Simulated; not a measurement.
Br4+, configuration [Ar] 3d9 4s2 4p1 4f1 (not the ground configuration). Method: scalar-relativistic Kohn-Sham, r2SCAN, spin-unpolarised, spherical densities, finite nucleus; meta-GGA in the generalised Kohn-Sham scheme; Fermi nuclear charge, rms radius 4.1629 fm; computed with a radial shooting solver on a logarithmic mesh with Libxc functionals.

Radial electron density D(r) = 4 pi r^2 rho(r):

```
   r/bohr * D(r) (the largest magnitude, 50.1, reaches the edge; | marks zero)
 0.001663 |*
   0.0022 | *
 0.002911 |  *
 0.003883 |    *
 0.005138 |        *
 0.006798 |            *
 0.009067 |                   *
    0.012 |                          *
  0.01587 |                                   *
  0.02117 |                                           *
  0.02801 |                                               *
  0.03706 |                                             *
  0.04943 |                                        *
  0.06541 |                                      *
  0.08654 |                                            *
   0.1154 |                                                      *
   0.1527 |                                                      *
   0.2021 |                                         *
   0.2695 |                              *
   0.3566 |                                 *
   0.4718 |                                    *
   0.6293 |                          *
   0.8327 |           *
    1.102 |     *
    1.469 |  *
    1.944 | *
    2.572 |*
    3.431 *
     4.54 *
    6.007 *
    8.012 *
```

D(r) has 3 maxima, at r = 0.0299, 0.134, 0.446 bohr, and minima at 0.0623, 0.285 bohr, inside which lie 2.07, 10.97 electrons.

Cost: the run behind this took 0.08 s of wall time on one thread of Arm Neoverse V2. The host was shared, so the time is rough.
